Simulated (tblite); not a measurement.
A tight-binding relaxation on `FB(F)CCC1CC1`.

Computed with GFN2-xTB geometry optimisation, gas phase (tblite 0.8.0). Start geometry: from a force field or distance geometry. The input is one job of a driver script: a line of settings, then coordinates in Å.

Command:
```bash
OMP_NUM_THREADS=1 python probes_run.py task.json out
```

Input:
```
{"job": {"kind": "relax", "xc": "GFN2-xTB", "basis": "xTB"}, "charge": 0, "multiplicity": 1}
F      2.597200     1.904400     0.113800
B      2.719200     0.541100     0.542600
F      4.055000    -0.047100     0.493900
C      1.422700    -0.381600     0.481300
C      0.312400     0.409400    -0.135400
C     -0.993900    -0.309600    -0.283400
C     -1.745700    -0.850000     0.879100
C     -2.216700     0.414200     0.238900
H      1.118300    -0.762300     1.486100
H      1.676000    -1.251600    -0.149700
H      0.679000     0.627500    -1.187800
H      0.211800     1.375900     0.365300
H     -1.100300    -0.895800    -1.222400
H     -1.352200    -0.701800     1.914100
H     -2.274000    -1.811700     0.654200
H     -3.175200     0.369100    -0.289700
H     -1.940600     1.381700     0.738800
```

Output:
```
step      E/eV     max force
  0    -708.29693    3.653
  1    -708.85337    2.338
  2    -709.04790    2.498
  3    -709.12789    0.787
  4    -709.17177    0.424
  5    -709.19781    0.577
  6    -709.21565    0.486
  7    -709.23434    0.342
  8    -709.24935    0.382
  9    -709.26202    0.291
... (56 lines left out)
 66    -709.38881    0.033
 67    -709.38900    0.033
 68    -709.38920    0.031
 69    -709.38933    0.025
 70    -709.38940    0.022
 71    -709.38945    0.022
 72    -709.38953    0.023
 73    -709.38961    0.019
 74    -709.38966    0.011
 75    -709.38968    0.009
```

«max force» is the largest atomic force in eV/Å.

In short: energy lowered by 25.2 kcal/mol over 75 steps; largest atomic force 0.009 eV/Å at the end.

Q: Give the final coordinates.

A: 0.351 Å rms from the input after alignment:
```
atom  x, y, z in Å
F1     2.9574    1.7269    0.3032
B2     2.8425    0.4195    0.4205
F3     3.9775   -0.1843    0.7178
C4     1.4884   -0.3639    0.2339
C5     0.2740    0.5180   -0.0922
C6    -0.9857   -0.3057   -0.2144
C7    -1.7349   -0.6974    1.0235
C8    -2.3172    0.3135    0.0824
H9     1.2764   -0.9367    1.1416
H10    1.6092   -1.1142   -0.5531
H11    0.4575    1.0557   -1.0254
H12    0.1463    1.2612    0.6964
H13   -0.9513   -1.0347   -1.0156
H14   -1.3621   -0.3446    1.9733
H15   -2.1844   -1.6774    1.0708
H16   -3.1666    0.0302   -0.5199
H17   -2.3340    1.3458    0.3968
```

Q: How long does this job take on Intel Xeon at 2.50 GHz, one thread, shared host with 64 logical CPUs at a one-minute load of 62?

A: About 1.3 s.
Labels such as C1 count atoms from 1, the log's own numbers from 0.
